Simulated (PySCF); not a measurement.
An unknown is described by computed data only.

Formula: C2H9InTe.

* UV, first state: lowest singlet excitation: 4.45 eV (279 nm, f = 0.002) [TDDFT CAM-B3LYP/def2-SVPD]
* Valence photoelectron: vertical ionisation energy: 8.88 eV [ΔSCF CAM-B3LYP/def2-SVPD]
* Rotational structure: rotational constants A, B, C: 3.469, 0.725, 0.698 GHz [PBE0-D3(BJ)/def2-SVP]
* Triplet: lowest triplet excitation (Tamm–Dancoff): 4.00 eV [TDA CAM-B3LYP/def2-SVPD]
* Polarisability: 113.4 au [CAM-B3LYP/def2-SVPD]
* 13C NMR: chemical shifts (computed TMS as zero) by class: 11.5 (2 C) ppm [GIAO KT2/pcSseg-1 (def2-TZVP on In, def2-TZVP on Te)]

Electronic properties: PySCF, gas phase, density fitting. Levels stand in brackets. Geometry: PBE0-D3(BJ)/def2-SVP; no solvent, vibrations or thermal averaging. Atoms past krypton carry effective core potentials; spin–orbit coupling is left out. Each NMR value is the plain mean over a class of atoms that symmetry, rotation or inversion makes alike.

**Question.** Propose a structure and show how it fits.

**Answer.** 2 carbons fall into 1 class: carbon bonded to Te and 3 H (11.5 ppm, 2 C). By its constants the optimised geometry is an asymmetric top. Structure: In(TeMe2)H3, `[H][In]([H])([H])<-[Te](C)C`. The assignments are read from this structure; whether some other isomer fits the data as well wasn't checked. NMR values of atoms bound to Te lack the spin–orbit term that these neighbours bring.

Timing: 3 timed runs behind this (inputs of 13 atoms) took 61 s to 6.1 min of wall time each, on one thread of Arm Neoverse N1. Of these: PBE0-D3(BJ)/def2-SVP geometry optimisation, 2.8 min; TDDFT CAM-B3LYP/def2-SVPD, 6.1 min. This isn't a like-for-like benchmark. The hosts were shared with other jobs, which can slow a run.
